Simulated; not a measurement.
A set of 12 reactions (group exchange), with CCSD(T)/CBS values in kJ/mol:

| reaction | ΔE |
| --- | --- |
| `BC(O)=[Se]` + `C=C1O[SiH2]1` → `B/C=C1\O[SiH2]1` + `OC=[Se]` | 8.7 |
| `O=C[SiH2]F` + CH₃SH → `O=C[SiH2]CS` + H–F | 122.9 |
| `F[CH]([GeH3])CCl` + `[SiH3]B(Cl)Cl` → `ClB(Cl)[SiH2][GeH3]` + `FCCCl` | -55.9 |
| `N[SiH](F)[SiH2]F` + `O=CO[SiH3]` → `O=C(O[SiH3])[SiH2]F` + `N[SiH2]F` | -6.9 |
| `NB(F)[SiH3]` + `CBO` → `OBB(F)[SiH3]` + CH₃NH₂ | 267.0 |
| `[ZnH][SiH]1N[SiH2]1` + `CC=O` → `O=C[SiH]1N[SiH2]1` + `[CH3][ZnH]` | 40.9 |
| `C[SiH2][O][ZnH]` + `FCC(F)F` → `C[SiH2]CF` + `FC(F)[O][ZnH]` | 109.6 |
| `CBC[SiH2]O` + SiH₄ → `CB[SiH3]` + `C[SiH2]O` | 43.3 |
| `ClC[SiH2][SnH3]` + `[SiH3]S` → `S[SiH2][SiH2]CCl` + `[SnH4]` | 32.9 |
| `CB(C=S)CCl` + `CCCS` → `CB(C)CCl` + `S=CCCS` | -6.1 |
| `C[SiH2][SiH](O)F` + `C=C=C` → `C=C=C[SiH2]C` + `O[SiH2]F` | -28.7 |
| `CBOC=[Se]` + `CCOCN` → `CBOCC` + `NCOC=[Se]` | -49.0 |

Program: an electronic-structure code. Geometries: PBE0-D4/def2-TZVP. ΔE: electronic, gas phase. CBS: MP2 limit from def2 TZ/QZ plus the TZ coupled-cluster correction, frozen cores. This one scheme is used for every species. Functionals use def2-TZVPP. Elements past krypton have def2 core potentials. For Ge, Se, Sn outer-core shells are correlated without core-valence functions, which leaves a few kJ/mol of doubt a bond. Scalar relativity is left out up to krypton. One conformer a species, not always the lowest. Close contacts that the SMILES don't draw, and that count in the energies: Se···B 2.31 Å in `BC(O)=[Se]`.

Problem. Give the mean, mean absolute and largest difference (level minus CCSD(T)/CBS, kJ/mol) for: r2SCAN-D4, ωB97X-V, ωB97M-V, B2PLYP, PBE, r2SCAN, PBE0, MP2/def2-TZVPP, SCS-MP2/def2-TZVPP, CCSD/def2-TZVPP, CCSD(T)/def2-TZVPP, MP2/def2-QZVPP, HF/CBS(def2), CCSD/CBS(def2). (An estimate is asked.)

Solution. Computed: 
```tsv
level	mean	mean absolute	largest
r2SCAN-D4	-0.1	5.1	-11.9
ωB97X-V	-1.1	4.3	-11.0
ωB97M-V	-0.6	3.2	-10.5
B2PLYP	-0.1	3.1	14.2
PBE	-1.5	9.0	-23.1
r2SCAN	0.1	5.4	-11.8
PBE0	-0.5	7.2	-15.7
MP2/def2-TZVPP	-0.3	4.1	-11.5
SCS-MP2/def2-TZVPP	-0.4	4.4	-9.5
CCSD/def2-TZVPP	-0.2	1.8	7.1
CCSD(T)/def2-TZVPP	-0.8	1.5	-5.9
MP2/def2-QZVPP	0.2	4.5	-11.4
HF/CBS(def2)	1.5	9.4	40.4
CCSD/CBS(def2)	0.6	1.7	5.7
```

The largest T1 diagnostic in the set is 0.019, for `BC(O)=[Se]` (customary mark 0.02).

CCSD(T)/CBS is a level of theory with its own doubt, and the functionals carry their triple-zeta basis error, so these figures describe this set and don't rank the functionals.

Wall-clock times of runs on species here (2 to 14 atoms): PBE0-D4/def2-TZVPP single point (48 runs), 0.15 to 6.5 s each on 2 to 4 threads, plus one NVIDIA H100 GPU for one of the runs; wB97X-V/def2-TZVPP single point (48 runs), 0.4 to 15 s each on 2 to 4 threads, plus one NVIDIA H100 GPU for one of the runs; MP2/def2-QZVPP single point (36 runs), 4.2 to 46 s each on 2 to 4 threads, plus one NVIDIA H100 GPU for 2 of the runs; PBE0-D4/def2-TZVP vibrational analysis (32 runs), 1.2 s to 5 min each on 2 to 4 threads, plus one NVIDIA H100 GPU for one of the runs. They ran on various AMD EPYC, Arm Neoverse and Intel Xeon processors (where recorded). Some hosts and some GPUs were shared, and the program was a development build.
